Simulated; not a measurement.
A structure relaxed at PBE-D4/def2-SVP, charge 1, singlet:

```xyz
21

C     0.9330   -2.3729   -2.5015
C     1.1966   -2.6808   -1.1561
C     0.8541   -1.7894   -0.1335
C     0.2331   -0.5537   -0.4266
C    -0.0032   -0.3052   -1.7957
C     0.3174   -1.1565   -2.8474
I    -0.9435    1.5999   -2.0552
C    -0.7847    1.6419    0.0788
C    -1.2303    2.6991    0.8647
C    -1.0496    2.5653    2.2531
C    -0.4474    1.4127    2.7855
C    -0.0156    0.3757    1.9514
C    -0.1738    0.4597    0.5491
H     1.2046   -3.0789   -3.3001
H     1.6785   -3.6355   -0.9009
H     1.0679   -2.0474    0.9141
H     0.1098   -0.9122   -3.8983
H    -1.7006    3.5988    0.4447
H    -1.3870    3.3763    2.9151
H    -0.3129    1.3222    3.8730
H     0.4534   -0.5192    2.3859
```

Problem. Give its formula, name or SMILES and point group.

Solution. dibenziodolium (C12H8I⁺). Point group C2v (tolerance 0.1 Å).

Problem. Summarise the bond lengths by kind (pairs closer than 1.2 times the sum of covalent radii, bridged metal pairs left out).

Solution. 13 × C–C 1.39 to 1.46 Å; 2 × C–I 2.14 Å; 8 × C–H 1.10 Å.

In the def2 sets I takes a core potential; there is no spin–orbit coupling.

Cost: the PBE-D4/def2-SVP relaxation behind this (21 atoms in its input) took 20 s of wall time on 4 threads of Arm Neoverse V1. Command: `dft run in.yaml --threads 4 --pin off --events-out ev --progress --plain --max-ram 6963MiB`. The host was shared with other jobs. The program was a development build.
